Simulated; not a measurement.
Results at the PBE0-D4/def2-TZVP geometry: size of the dipole moment (ωB97M-V/def2-TZVPP) 1.04 D; HOMO energy (PBE/def2-TZVPP) -5.20 eV; HOMO energy (ωB97M-V/def2-TZVPP) -8.37 eV.

Each molecule was computed in one conformer, which needn't be the lowest.

Q: Which molecule gave them?
A. `C[Si](C)(C)C1C=CC=C1`
B. `CC(C)(C)C1C=CC=C1`
C. `CC(=O)CC(C)=O`
D. `C/N=C\C=C(\NC)OC`

A: A. The others give `CC(C)(C)C1C=CC=C1`: 0.41, -5.29, -8.48; `CC(=O)CC(C)=O`: 1.59, -5.82, -9.77; `C/N=C\C=C(\NC)OC`: 5.30, -4.90, -8.06.

Wall time of a run on species here: PBE0-D4/def2-TZVP vibrational analysis, 3.7 min. It ran on 8 threads of Arm Neoverse V1. Shared host; development build.
